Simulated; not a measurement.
Polarisability of the zinc ion Zn+, [Ar] 3d10 4s1, at imaginary frequency. Method: non-relativistic Kohn-Sham, LB94 model potential, spin-unpolarised, spherical densities, point nucleus; computed with a radial shooting solver on a logarithmic mesh with Libxc functionals. Response by self-consistent Sternheimer equations with the Hartree and adiabatic LDA kernel.

| w (hartree) | alpha1(iw) (bohr^3) | alpha2(iw) (bohr^5) |
|---|---|---|
| 0.00266 | 13.25 | 50.38 |
| 0.0143 | 13.23 | 50.34 |
| 0.0360 | 13.08 | 50.14 |
| 0.0697 | 12.62 | 49.48 |
| 0.118 | 11.61 | 47.87 |
| 0.186 | 9.930 | 44.65 |
| 0.280 | 7.786 | 39.19 |
| 0.413 | 5.670 | 31.46 |
| 0.605 | 3.940 | 22.61 |
| 0.892 | 2.664 | 14.46 |
| 1.35 | 1.748 | 8.282 |
| 2.12 | 1.077 | 4.247 |
| 3.59 | 0.5800 | 1.886 |
| 6.94 | 0.2380 | 0.6459 |
| 17.5 | 0.05485 | 0.1242 |

Static values: alpha1 = 13.26 bohr^3 (1.964 angstrom^3; uncoupled 19.46), alpha2 = 50.38 bohr^5, alpha3 = 405.5 bohr^7. C6 = 50.32, C8 = 1138, triple-dipole C9 = 449.7 atomic units. One-pole (London) frequency 4 C6 / (3 alpha1^2) = 0.382 hartree, against 0.722 for minus the highest occupied eigenvalue.

The run behind this took 0.43 s of wall time on one thread (processor not recorded).
